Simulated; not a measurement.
Results of a calculation; reference values are marked as such.
Problem. Excited configurations of Md3+: one electron is placed in a higher orbital outside [Rn] 5f11. The ground configuration is [Rn] 5f12. Level of theory: Dirac Kohn-Sham, PBEsol, spin-unpolarised, spherical densities, finite nucleus; open shells fill j = l - 1/2 first; Fermi nuclear charge, rms radius 5.89 fm (estimated from 0.836 A^(1/3) + 0.57 fm) (a radial shooting solver on a logarithmic mesh with Libxc functionals). Excitation = E - E(ground); binding = E(ion) - E, where the ion is the core of charge +4; n* = 4/sqrt(2 binding) in atomic units, and the quantum defect is n - n*.

| outer orbital | excitation (eV) | binding (eV) | n* | quantum defect | eigenvalue (eV) | <r> (bohr) |
|---|---|---|---|---|---|---|
| 6f5/2 | 28.844 | 13.819 | 3.969 | 2.031 | -11.605 | 4.393 |
| 7s1/2 | 12.036 | 30.627 | 2.666 | 4.334 | -26.866 | 2.805 |
| 7p1/2 | 17.887 | 24.776 | 2.964 | 4.036 | -21.593 | 3.214 |
| 7d3/2 | 27.370 | 15.293 | 3.773 | 3.227 | -13.376 | 4.810 |
| 7f5/2 | 33.546 | 9.117 | 4.886 | 2.114 | -7.913 | 7.617 |

Estimate the row for 6d3/2.

Solution. excitation (eV) 11.634; binding (eV) 31.029; n* 2.649; quantum defect 3.351; eigenvalue (eV) -25.911; <r> (bohr) 2.152. The Delta-SCF ionisation energy is 42.663 eV (NIST Atomic Spectra Database: 40.0 eV, semi-empirical). Self-interaction in the functional shifts the binding energies and quantum defects, so they are the method's values and not measured ones. Spin polarisation and multiplet splitting are left out, so open shells lie too high by an amount that depends on their filling.

Beside tabulated values, note that spin-unpolarised runs miss the spin-polarisation part of the exchange energy of open shells.

Timing: 8 timed runs behind this took 0.26 to 0.31 s of wall time each (median 0.28 s), on one thread (processor not recorded).
